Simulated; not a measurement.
`[CH3][Ge]([OH])([F])[F]` → F₂ + `[CH3][Ge][OH]`  (germylene formation by 1,1-elimination)

Computed with an electronic-structure code on PBE0-D4/def2-TZVP structures; ΔE is electronic, products minus reactants. CCSD(T)/CBS adds triple-zeta CCSD(T) − MP2 to the extrapolated MP2 energy (def2 sets, frozen cores). This one scheme is used for every species. DFT in def2-TZVPP. HSE06 is defined as in plane-wave codes. For Ge outer-core shells are correlated without core-valence functions, which leaves a few kJ/mol of doubt a bond. Scalar relativity is left out up to krypton. One conformer a species, not always the lowest.

```json
{"level": "B97M-V", "ΔE (kJ/mol)": "799.0", "difference from CCSD(T)/CBS": "-11.2"}
{"level": "CAM-B3LYP-D4", "ΔE (kJ/mol)": "804.1", "difference from CCSD(T)/CBS": "-6.1"}
{"level": "PBE0", "ΔE (kJ/mol)": "792.3", "difference from CCSD(T)/CBS": "-17.9"}
{"level": "r2SCANh", "ΔE (kJ/mol)": "815.8", "difference from CCSD(T)/CBS": "5.6"}
{"level": "r2SCAN0", "ΔE (kJ/mol)": "832.7", "difference from CCSD(T)/CBS": "22.5"}
{"level": "HSE06", "ΔE (kJ/mol)": "792.0", "difference from CCSD(T)/CBS": "-18.2"}
{"level": "LC-ωPBE", "ΔE (kJ/mol)": "821.8", "difference from CCSD(T)/CBS": "11.6"}
{"level": "CCSD(T)/def2-TZVPP", "ΔE (kJ/mol)": "811.2", "difference from CCSD(T)/CBS": "1.0"}
{"level": "SCS-MP2/def2-QZVPP", "ΔE (kJ/mol)": "833.9", "difference from CCSD(T)/CBS": "23.7"}
{"level": "HF/CBS(def2)", "ΔE (kJ/mol)": "870.3", "difference from CCSD(T)/CBS": "60.1"}
{"level": "CCSD(T)/CBS", "ΔE (kJ/mol)": "810.2", "difference from CCSD(T)/CBS": "0"}
```

Largest T1 diagnostic among the species: 0.014.

In def2-TZVPP, CCSD(T) changes the Hartree–Fock value by −53.5 kJ/mol (the triples alone add −9.9 kJ/mol) and MP2 changes it by −10.7 kJ/mol. From BLYP to BHLYP (50 % exact exchange), in def2-TZVPP and without D4, ΔE moves by +102.5 kJ/mol. Leaving LDA and LC-ωPBE aside and taking each functional with its dispersion term where it has one, the values, not all of them listed here, spread over 113.9 kJ/mol, from BLYP-D4 to PBE-QIDH. LDA lies +54.2 kJ/mol from PBE without D4.

CCSD(T)/CBS has its own doubt, a few kJ/mol and more with outer-core shells, so smaller differences from it don't rank the levels.

Wall times of runs on species here (2 to 9 atoms): BLYP-D4/def2-TZVPP single point (3 runs), 0.2 to 2.6 s each on 2 to 4 threads; PBE0-D4/def2-TZVPP single point (3 runs), 0.25 to 3.2 s each on 2 to 4 threads; LC-wPBE/def2-TZVPP single point, 3.2 s on 2 threads; CCSD(T)/def2-QZVPP single point (2 runs), 2.9 to 9 s each on 2 threads, plus one NVIDIA H100 GPU for one of the runs; MP2/def2-QZVPP single point, 16 s on 4 threads; PBE0-D4/def2-TZVP vibrational analysis (3 runs), 1.4 s to 2.5 min each on 2 to 4 threads. The processor wasn't recorded. Some GPUs were shared, so the times are rough. The program was a development build.
